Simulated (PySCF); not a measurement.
Al(H)(Me)2(NH3) (C2H10AlN), SMILES N.[CH3][AlH][CH3] (of its parts, which are bonded in the computed structure), neutral, multiplicity 1. Geometry: B3LYP-D3(BJ)/def2-SVP. The structure was generated by enumeration; whether it is a known compound was not checked.

These are PySCF with B3LYP-D3(BJ)/def2-SVP values and carry that method's errors.

Harmonic wavenumbers (cm⁻¹): 101, 111, 115, 138, 149, 177, 394, 449, 490, 525, 553, 614, 681, 681, 733, 747, 779, 1213, 1217, 1221, 1429, 1437, 1437, 1442, 1623, 1624, 1831, 2994, 2995, 3070, 3071, 3076, 3077, 3453, 3569, 3571. Rotational constants (GHz): 4.841, 4.347, 2.771; symmetry number 1.

Question: Work out the zero-point energy and the ideal-gas rigid-rotor harmonic-oscillator thermochemistry at 298.15 K and 1 atm.

Answer: ZPE = ½ Σ hcν = ½ × 50785 cm⁻¹ = 72.60 kcal/mol. H − E(el) = 78.75 kcal/mol. Entropy in cal/(mol K): translation 38.86, rotation 26.11, vibration 23.37, total 88.35. G − E(el) = 52.41 kcal/mol. Cp = 31.92 cal/(mol K). Modes under 150 cm⁻¹ make the vibrational entropy uncertain.
